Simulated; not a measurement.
Neutral moscovium, 115 electrons, occupied as [Rn] 5f14 6d10 7p5 (a chosen configuration; the ground configuration is not known).

All-electron calculation, scalar-relativistic Kohn-Sham, AM05, spin-polarised, spherical densities, finite nucleus; open shells are filled with parallel spins first (spin-orbit coupling, left out, can overturn this in heavy ions); Fermi nuclear charge, rms radius 6.1 fm (estimated from 0.836 A^(1/3) + 0.57 fm). Program: a radial shooting solver on a logarithmic mesh with Libxc functionals.

Energy parts (hartree):
total: -50403.3198
kinetic: 68369.4170
electron-nucleus: -135810.0719
Hartree: 17734.0316
exchange-correlation: -696.6964

Orbitals (lengths in bohr, moments of r in powers of bohr; <r^-3> diverges for s and p1/2):
| orbital | occ. | eigenvalue (hartree) | <r^-3> |
|---|---|---|---|
| 1s up | 1 | -7596.706 | - |
| 1s down | 1 | -7596.705 | - |
| 2s up | 1 | -1568.114 | - |
| 2s down | 1 | -1568.114 | - |
| 2p up | 3 | -1154.520 | 132300 |
| 2p down | 3 | -1154.520 | 132300 |
| 3s up | 1 | -423.3677 | - |
| 3s down | 1 | -423.3675 | - |
| 3p up | 3 | -313.4812 | 35230 |
| 3p down | 3 | -313.4810 | 35230 |
| 3d up | 5 | -250.4838 | 2963 |
| 3d down | 5 | -250.4836 | 2963 |
| 4s up | 1 | -122.8527 | - |
| 4s down | 1 | -122.8525 | - |
| 4p up | 3 | -87.34213 | 10350 |
| 4p down | 3 | -87.34184 | 10350 |
| 4d up | 5 | -63.41935 | 823.8 |
| 4d down | 5 | -63.41906 | 823.8 |
| 4f up | 7 | -41.70503 | 193.4 |
| 4f down | 7 | -41.70475 | 193.4 |
| 5s up | 1 | -33.01998 | - |
| 5s down | 1 | -33.01949 | - |
| 5p up | 3 | -21.08512 | 3031 |
| 5p down | 3 | -21.08462 | 3031 |
| 5d up | 5 | -12.27175 | 215.0 |
| 5d down | 5 | -12.27112 | 215.0 |
| 6s up | 1 | -6.65657 | - |
| 6s down | 1 | -6.65535 | - |
| 5f up | 7 | -4.27639 | 38.25 |
| 5f down | 7 | -4.27557 | 38.25 |
| 6p up | 3 | -3.31908 | 656.4 |
| 6p down | 3 | -3.31798 | 656.5 |
| 6d up | 5 | -0.94164 | 30.79 |
| 6d down | 5 | -0.93693 | 31.00 |
| 7p up | 3 | -0.21924 | 64.96 |
| 7p down | 2 | -0.19892 | 64.33 |

The highest occupied level is 7p down at -5.413 eV. The electron density at the nucleus is 5.366e+07 e/bohr^3 (large components only). The spin density at the nucleus is 0.747 e/bohr^3 (1s -1.779, 2s 0.853, 3s 0.406, 4s 0.015, 5s 0.227, 6s 1.026).

Cost: the run behind this needed 0.42 s of wall time on one thread (processor not recorded).
